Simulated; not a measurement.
Results of a calculation; reference values are marked as such.
Valence configurations of Es+ (all share [Rn]). Level of theory: scalar-relativistic Kohn-Sham, PBE, spin-polarised, spherical densities, point nucleus; open shells are filled with parallel spins first (spin-orbit coupling, left out, can overturn this in heavy ions) (a radial shooting solver on a logarithmic mesh with Libxc functionals). Order these by energy: 5f11 6d0.5 7s0.5; 5f11 7s1; 5f11.5 7s0.5; 5f11 6d1; 5f10 7s1 7p1; 5f10.5 6d0.5 7s1; 5f11 7p1; 5f9 7s1 7p2; 5f11 7s0.5 7p0.5; 5f10 6d1 7s1.

Answer. From the lowest, in eV above it: 5f11 7s1 0.000; 5f11.5 7s0.5 0.152; 5f11 6d0.5 7s0.5 1.571; 5f10.5 6d0.5 7s1 2.074; 5f11 7s0.5 7p0.5 2.233; 5f11 6d1 3.159; 5f11 7p1 4.474; 5f10 6d1 7s1 4.724; 5f10 7s1 7p1 7.434; 5f9 7s1 7p2 20.311. NIST lists [Rn] 5f11 7s1 as the ground configuration; this level of theory agrees among the configurations tried. The energies are those of spherical high-spin densities, not of single terms.

Timing: 10 timed runs behind this took 0.52 to 0.57 s of wall time each (median 0.56 s), on one thread (processor not recorded).
